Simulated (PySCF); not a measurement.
## Computed structure and properties of Tm(NC)3

System: Tm(NC)3 (singlet in the valence; each metal's 4f electrons, 12 of them, lie in its core potential, out of spins and levels); start: template (D3h). Method: PySCF 2.14.0, RKS B3LYP, Tm lcecp-1-SVP with ECP58, N def2-SVP, C def2-SVP; non-relativistic Hamiltonian with scalar-relativistic core potentials where named; density fitting; no spin-orbit coupling.

Input of the relaxation:

```python
mol = gto.M(atom='''
Tm    -0.00000     0.00000    -0.00000
N      2.29707     0.00001    -0.00000
C      3.47712     0.00001    -0.00000
N     -1.14854     1.98932     0.00000
C     -1.73857     3.01127     0.00000
N     -1.14853    -1.98933    -0.00000
C     -1.73855    -3.01129    -0.00000''',
    basis={'Tm': 'lcecp-1-SVP', 'N': 'def2-SVP', 'C': 'def2-SVP'},
    ecp={'Tm': 'lcecp-1-SVP'},
    charge=0, spin=0)
mf = dft.RKS(mol, xc='B3LYP')
mf.grids.atom_grid = (50, 194)  # f atoms: unpruned, at least (60, 302)
mf = mf.density_fit()  # fitting sets: Tm AutoAux, N def2-universal-JKFIT, C def2-universal-JKFIT
mf.conv_tol = 1e-08; mf.max_cycle = 55
mf.kernel(dm0)  # dm0: converged density of the start geometry
# quasi-Newton relaxation in Cartesian coordinates to a largest gradient under 0.00045 Eh/bohr, steps kept in the point group
```

Run from Python with OMP_NUM_THREADS=2; the lines above give its settings. Where DIIS fails, smearing, a level shift and second-order steps follow.
It took 22 s on 2 threads of Arm Neoverse V1, on a shared host, from the converged density of the start.

Course of the relaxation:

| step | energy above end (eV) | largest force component within the symmetry (eV/Å) |
| --- | --- | --- |
| 0 | 0.3508 | 2.501 |
| 1 | 0.1155 | 1.278 |
| 2 | 0.0024 | 0.131 |
| 3 | 0.0000 | 0.025 |
| 4 | 0.0000 | 0.001 |

Relaxed geometry (D3h):

```xyz
7

Tm    0.0000    0.0000    0.0000
N     2.1711    0.0000    0.0000
C     3.3596    0.0000    0.0000
N    -1.0856    1.8802    0.0000
C    -1.6798    2.9095    0.0000
N    -1.0855   -1.8802    0.0000
C    -1.6798   -2.9095    0.0000
```

| contact | Å |
| --- | --- |
| Tm1–N2 (NC) | 2.171 |
| Tm1–N4 (NC) | 2.171 |
| Tm1–N6 (NC) | 2.171 |

On the finer grid (75, 302):

| Quantity | Value |
| --- | --- |
| HOMO | -8.55 eV |
| LUMO | -3.88 eV |
| Dipole about the centre of mass | 0.00 D |
| Set of Mulliken populations of Tm1 outside the core potential | s 2.28, p 6.33, d 1.07, f 0.04 |
| D3(BJ) dispersion energy (not in the energies) | -0.344 eV |

| atom | Mulliken (e) | Löwdin (e) | spin (e) |
| --- | --- | --- | --- |
| Tm1 | 1.28 | 0.82 | 0.00 |
| N2 | -0.31 | -0.23 | 0.00 |
| C3 | -0.12 | -0.04 | 0.00 |
| N4 | -0.31 | -0.23 | 0.00 |
| C5 | -0.12 | -0.04 | 0.00 |
| N6 | -0.31 | -0.23 | 0.00 |
| C7 | -0.12 | -0.04 | 0.00 |

The 4f levels lie in the core potential and are missing. Their spin isn't counted.

On the grid (50, 194), as all that follows. Harmonic modes: a minimum within the noise of the softest modes; lowest 18 cm⁻¹ (negative: unstable), highest 2133 cm⁻¹, zero-point energy 0.535 eV.

Taking off one NC (charge -1, singlet; the rest: singlet) in vacuum, both parts rigid, costs 9.23 eV; the small basis without counterpoise inflates it. Most of it is the attraction of opposite charges; other ways to part are cheaper, and one spin state was tried for the rest.

Rigid scan of NC along the line from its metal, all other atoms held (where the atom bridges, its other bond changes as well):

(distance to N2 (Å), energy (eV)): (1.87, 1.022), (1.97, 0.392), (2.07, 0.085), (2.17, 0.000), (2.27, 0.065), (2.37, 0.229), (2.57, 0.718), (2.87, 1.576), (3.27, 2.618), (3.77, 3.586)

One start shape was tried, so this needn't be the lowest isomer.

An lcecp potential fixes the number of 4f electrons, so in runs with it no electron can move into or out of that shell.
